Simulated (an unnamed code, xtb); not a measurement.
# CH10GeSSi2: 7 structures ranked

7 gas-phase structures of CH10GeSSi2, from a drawn sample of its isomers (lower ones may exist). Each was relaxed with GFN2-xTB; where two conformers were screened, the lower at r2SCAN-D4/def2-SVP is listed:

A. `[SiH3]S[SiH2][CH2][GeH3]`, a singlet
B. `CS[SiH2][SiH2][GeH3]`, a singlet
C. `CS[Si@@H]([SiH3])[GeH3]`, a singlet
D. `C[S][GeH2][SiH2][SiH3]`, a singlet
E. `[SiH3]C[SiH2][S][GeH3]`, a singlet
F. `S[SiH2][SiH2][CH2][GeH3]`, a singlet
G. `[SiH3]S[CH2][GeH2][SiH3]`, a singlet

Q: Make a reasoned guess at their ranking by r2SCAN-D4/def2-SVP single-point energy.

A: Calculated order at r2SCAN-D4/def2-SVP: E (0.0), A (1.8), F (16.2), C (20.6), D (21.1), B (21.1), G (28.0) kcal/mol. Less than 1 kcal/mol parts C and D; D and B, so the order within those pairs means little.

Energies above the lowest of each column, in kcal/mol; the last columns are at PBE-D3(BJ)/def2-SVP geometries and were run for some of them only (a dash: not run or not comparable):

```json
{"structure": "E", "GFN2-xTB": "0.0", "HF/STO-3G": "0.0", "r2SCAN-D4/def2-SVP": "0.0", "PBE-D3(BJ)/def2-SVP": "0.0", "CCSD(T)/def2-SVP + ΔMP2/def2-TZVPP": "0.1"}
{"structure": "A", "GFN2-xTB": "1.9", "HF/STO-3G": "3.1", "r2SCAN-D4/def2-SVP": "1.8", "PBE-D3(BJ)/def2-SVP": "1.1", "CCSD(T)/def2-SVP + ΔMP2/def2-TZVPP": "0.0"}
{"structure": "F", "GFN2-xTB": "29.1", "HF/STO-3G": "14.4", "r2SCAN-D4/def2-SVP": "16.2", "PBE-D3(BJ)/def2-SVP": "13.2", "CCSD(T)/def2-SVP + ΔMP2/def2-TZVPP": "16.1"}
{"structure": "C", "GFN2-xTB": "24.3", "HF/STO-3G": "11.1", "r2SCAN-D4/def2-SVP": "20.6", "PBE-D3(BJ)/def2-SVP": "–", "CCSD(T)/def2-SVP + ΔMP2/def2-TZVPP": "–"}
{"structure": "D", "GFN2-xTB": "20.6", "HF/STO-3G": "11.5", "r2SCAN-D4/def2-SVP": "21.1", "PBE-D3(BJ)/def2-SVP": "–", "CCSD(T)/def2-SVP + ΔMP2/def2-TZVPP": "–"}
{"structure": "B", "GFN2-xTB": "23.3", "HF/STO-3G": "11.3", "r2SCAN-D4/def2-SVP": "21.1", "PBE-D3(BJ)/def2-SVP": "–", "CCSD(T)/def2-SVP + ΔMP2/def2-TZVPP": "–"}
{"structure": "G", "GFN2-xTB": "15.2", "HF/STO-3G": "19.8", "r2SCAN-D4/def2-SVP": "28.0", "PBE-D3(BJ)/def2-SVP": "–", "CCSD(T)/def2-SVP + ΔMP2/def2-TZVPP": "–"}
```

CCSD(T)/def2-SVP + ΔMP2/def2-TZVPP has A and E within 1 kcal/mol of each other at the bottom, and every level picks one of them. CCSD(T)/def2-SVP + ΔMP2/def2-TZVPP orders those it was run on as A (0.0), E (0.1), F (16.1) kcal/mol. Less than 1 kcal/mol parts A and E, so the order within that pair means little. Flexible structures stand in one conformer each, not always the lowest. Frequencies (GFN2-xTB) were run for A, E, F alone. ΔMP2 is the change of the MP2 energy from the smaller to the larger basis.

Over these structures GFN2-xTB departs from r2SCAN-D4/def2-SVP by 4.7 kcal/mol on average once a common shift is removed. The r2SCAN-D4/def2-SVP energy: about 3.9 s on a shared host (unnamed code).

Hardware for the timed runs behind this: 4 threads of Arm Neoverse N1. The machines were shared with other jobs. The unnamed code was a development build.
